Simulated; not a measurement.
The same group exchange along the group O, S, Se, Te.

Program: an electronic-structure code. Geometries: PBE0-D4/def2-TZVP. ΔE: electronic, gas phase. CCSD(T)/CBS is the MP2 limit (def2-TZVPP, def2-QZVPP) plus CCSD(T) − MP2 in def2-TZVPP, frozen cores. This one scheme is used for every species. DFT in def2-TZVPP. def2 core potentials past Kr. For Se, Te outer-core shells are correlated without core-valence functions, which leaves a few kJ/mol of doubt a bond. Scalar relativity is left out up to krypton. One conformer a species, not always the lowest.

```csv
reaction,r2SCAN-D4 (kJ/mol),ωB97X-V (kJ/mol),PBE-D4 (kJ/mol),HF/CBS(def2) (kJ/mol)
`NB(O)F` + `C#CC` → `C#CCO` + `NBF`,211,203,199,214
`NB(F)S` + `C#CC` → `C#CCS` + `NBF`,127,119,120,118
`NB(F)[SeH]` + `C#CC` → `C#CC[SeH]` + `NBF`,109,103,103,102
`NB(F)[TeH]` + `C#CC` → `C#CC[TeH]` + `NBF`,81,78,77,77
```

Give the CCSD(T)/CBS values in the same order. (Best estimate.)

The calculation gave: 208, 117, 103, 74 kJ/mol.

Largest T1 diagnostic: 0.012, for `NBF`.

Wall-clock times of runs on species here: PBE0-D4/def2-TZVP vibrational analysis (9 runs), 11 s to 2.6 min each. They ran on 2 to 4 threads of various AMD EPYC and Arm Neoverse processors (where recorded). Some shared hosts; development build.
